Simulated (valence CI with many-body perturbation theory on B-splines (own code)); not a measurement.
Energy levels of Cf91+

Calculated by valence CI with perturbative core correlation (CI+MBPT): five valence electrons over a frozen Dirac-Fock core [He], radial functions for each j: 11 s, 11 p, 10 d, 8 f, 5 g, 2 h, with the one-electron correlation potential Σ1, the two-electron term Σ2, the three-electron term Σ3, Breit, model QED; selected CI, second order for the rest, scaled by the run's own slope (own B-spline code, finite nucleus).

The last digits are not significant, and no measured levels were compared; by estimate large intervals hold to a few tenths of a per cent, small ones and those within an open d or f shell to about a per cent. Among the levels kept, up to 7700 cm⁻¹ of a level comes from second order outside the variational space, and about a tenth of that is noise between levels of different J, which matters for small intervals.

Levels 1 to 45 of 149, with energies above the lowest level, (2s^2 2p1/2^2 2p3/2) J=3/2. "Leading %" is the weight of the configuration and term that name the level; weights of strongly mixed levels are sums over their largest components and can fall short. In the jj column 3d3/2^4 stands for four electrons in 3d with j = 3/2.

| No. | Configuration | Term | J | E (eV) | Leading % | Leading jj | Second component |
| --- | --- | --- | --- | --- | --- | --- | --- |
| 1 | 2s2 2p3 | 2P° | 3/2 | 0 | 50 | 2s^2 2p1/2^2 2p3/2 (100 %) | 28 % 2s2 2p3 2D° |
| 2 | 2s2 2p3 | 4S° | 3/2 | 5424 | 56 | 2s^2 2p1/2 2p3/2^2 (100 %) | 44 % 2s2 2p3 2D° |
| 3 | 2s2 2p3 | 2D° | 5/2 | 5443 | 100 | 2s^2 2p1/2 2p3/2^2 (100 %) |  |
| 4 | 2s2 2p3 | 2P° | 1/2 | 5531 | 100 | 2s^2 2p1/2 2p3/2^2 (100 %) |  |
| 5 | 2s 2p4 | 4P | 5/2 | 5979 | 68 | 2s 2p1/2^2 2p3/2^2 (100 %) | 32 % 2s 2p4 2D |
| 6 | 2s 2p4 | 2S | 1/2 | 6141 | 66 | 2s 2p1/2^2 2p3/2^2 (100 %) | 23 % 2s 2p4 4P |
| 7 | 2s 2p4 | 2P | 3/2 | 6142 | 54 | 2s 2p1/2^2 2p3/2^2 (100 %) | 34 % 2s 2p4 2D |
| 8 | 2s2 2p3 | 2P° | 3/2 | 10979 | 50 | 2s^2 2p3/2^3 (99 %) | 28 % 2s2 2p3 2D° |
| 9 | 2s 2p4 | 4P | 3/2 | 11454 | 87 | 2s 2p1/2 2p3/2^3 (100 %) | 9 % 2s 2p4 2D |
| 10 | 2s 2p4 | 2D | 5/2 | 11496 | 68 | 2s 2p1/2 2p3/2^3 (100 %) | 32 % 2s 2p4 4P |
| 11 | 2s 2p4 | 2P | 1/2 | 11611 | 66 | 2s 2p1/2 2p3/2^3 (100 %) | 34 % 2s 2p4 4P |
| 12 | 2s 2p4 | 2D | 3/2 | 11612 | 57 | 2s 2p1/2 2p3/2^3 (100 %) | 42 % 2s 2p4 2P |
| 13 | 2p5 | 2P° | 3/2 | 12225 | 99 | 2p1/2^2 2p3/2^3 (99 %) |  |
| 14 | 2s2 2p2 3s | 4P | 1/2 | 15163 | 45 | 2s^2 2p1/2^2 3s (100 %) | 33 % 2s2 2p2 3s 2S |
| 15 | 2s2 2p2 3p | 2P° | 1/2 | 15332 | 48 | 2s^2 2p1/2^2 3p1/2 (100 %) | 37 % 2s2 2p2 3p 4D° |
| 16 | 2s2 2p2 3p | 2P° | 3/2 | 16948 | 36 | 2s^2 2p1/2^2 3p3/2 (100 %) | 19 % 2s2 2p2 3p 4D° |
| 17 | 2s2 2p2 3d | 2D | 3/2 | 17072 | 44 | 2s^2 2p1/2^2 3d3/2 (100 %) | 32 % 2s2 2p2 3d 4F |
| 18 | 2s 2p4 | 4P | 1/2 | 17083 | 43 | 2s 2p3/2^4 (100 %) | 34 % 2s 2p4 2S |
| 19 | 2s2 2p2 3d | 2D | 5/2 | 17446 | 38 | 2s^2 2p1/2^2 3d5/2 (100 %) | 18 % 2s2 2p2 3d 4D |
| 20 | 2p5 | 2P° | 1/2 | 17703 | 100 | 2p1/2 2p3/2^4 (100 %) |  |
| 21 | 2s2 2p2 3s | 4P | 3/2 | 20624 | 88 | 2s^2 2p1/2 2p3/2 3s (100 %) | 10 % 2s2 2p2 3s 2P |
| 22 | 2s2 2p2 3s | 2P | 1/2 | 20639 | 67 | 2s^2 2p1/2 2p3/2 3s (100 %) | 33 % 2s2 2p2 3s 4P |
| 23 | 2s2 2p2 3s | 2D | 5/2 | 20640 | 66 | 2s^2 2p1/2 2p3/2 3s (100 %) | 34 % 2s2 2p2 3s 4P |
| 24 | 2s2 2p2 3s | 2D | 3/2 | 20652 | 64 | 2s^2 2p1/2 2p3/2 3s (100 %) | 35 % 2s2 2p2 3s 2P |
| 25 | 2s2 2p2 3p | 4P° | 1/2 | 20788 | 50 | 2s^2 2p1/2 2p3/2 3p1/2 (100 %) | 28 % 2s2 2p2 3p 4D° |
| 26 | 2s2 2p2 3p | 4D° | 3/2 | 20793 | 53 | 2s^2 2p1/2 2p3/2 3p1/2 (100 %) | 23 % 2s2 2p2 3p 2D° |
| 27 | 2s2 2p2 3p | 2F° | 5/2 | 20802 | 51 | 2s^2 2p1/2 2p3/2 3p1/2 (100 %) | 30 % 2s2 2p2 3p 2D° |
| 28 | 2s2 2p2 3p | 2P° | 3/2 | 20882 | 43 | 2s^2 2p1/2 2p3/2 3p1/2 (99 %) | 23 % 2s2 2p2 3p 2D° |
| 29 | 2s 2p3 3s | 4P° | 5/2 | 21122 | 49 | 2s 2p1/2^2 2p3/2 3s (100 %) | 24 % 2s 2p3 3s 6S° |
| 30 | 2s 2p3 3s | 2P° | 3/2 | 21168 | 36 | 2s 2p1/2^2 2p3/2 3s (99 %) | 22 % 2s 2p3 3s 4S° |
| 31 | 2s 2p3 3s | 2P° | 1/2 | 21268 | 44 | 2s 2p1/2^2 2p3/2 3s (100 %) | 29 % 2s 2p3 3s 4D° |
| 32 | 2s 2p3 3s | 2P° | 3/2 | 21285 | 40 | 2s 2p1/2^2 2p3/2 3s (100 %) | 20 % 2s 2p3 3s 4S° |
| 33 | 2s 2p3 3p | 2D | 5/2 | 21302 | 27 | 2s 2p1/2^2 2p3/2 3p1/2 (100 %) | 19 % 2s 2p3 3p 4D |
| 34 | 2s 2p3 3p | 4P | 3/2 | 21305 | 30 | 2s 2p1/2^2 2p3/2 3p1/2 (100 %) | 19 % 2s 2p3 3p 6P |
| 35 | 2s 2p3 3p | 2P | 1/2 | 21434 | 37 | 2s 2p1/2^2 2p3/2 3p1/2 (100 %) | 19 % 2s 2p3 3p 4P |
| 36 | 2s 2p3 3p | 2D | 3/2 | 21435 | 36 | 2s 2p1/2^2 2p3/2 3p1/2 (100 %) | 20 % 2s 2p3 3p 4F |
| 37 | 2s2 2p2 4s | 4P | 1/2 | 22172 | 45 | 2s^2 2p1/2^2 4s (100 %) | 33 % 2s2 2p2 4s 2S |
| 38 | 2s2 2p2 4p | 2P° | 1/2 | 22239 | 48 | 2s^2 2p1/2^2 4p1/2 (100 %) | 37 % 2s2 2p2 4p 4D° |
| 39 | 2s2 2p2 3p | 4D° | 5/2 | 22393 | 51 | 2s^2 2p1/2 2p3/2 3p3/2 (100 %) | 36 % 2s2 2p2 3p 4P° |
| 40 | 2s2 2p2 3p | 2P° | 1/2 | 22397 | 38 | 2s^2 2p1/2 2p3/2 3p3/2 (100 %) | 29 % 2s2 2p2 3p 4P° |
| 41 | 2s2 2p2 3p | 2D° | 3/2 | 22402 | 52 | 2s^2 2p1/2 2p3/2 3p3/2 (100 %) | 19 % 2s2 2p2 3p 2P° |
| 42 | 2s2 2p2 3p | 2F° | 7/2 | 22405 | 66 | 2s^2 2p1/2 2p3/2 3p3/2 (100 %) | 34 % 2s2 2p2 3p 4D° |
| 43 | 2s2 2p2 3p | 4S° | 3/2 | 22442 | 35 | 2s^2 2p1/2 2p3/2 3p3/2 (100 %) | 28 % 2s2 2p2 3p 2D° |
| 44 | 2s2 2p2 3p | 2D° | 5/2 | 22449 | 68 | 2s^2 2p1/2 2p3/2 3p3/2 (100 %) | 14 % 2s2 2p2 3p 2F° |
| 45 | 2s2 2p2 3p | 2P° | 1/2 | 22488 | 88 | 2s^2 2p1/2 2p3/2 3p3/2 (100 %) | 8 % 2s2 2p2 3p 4D° |

The ionisation energy to 2s2 2p2 3P_0 of the next ion comes out as 30458 eV (NIST: 30500 ± 300 eV (theoretical)). All 149 levels together are meant to be complete up to 27896 eV.

Time and hardware: the run behind this took 2.4 min of wall time on one thread of Arm Neoverse V1. The host was shared with other jobs.
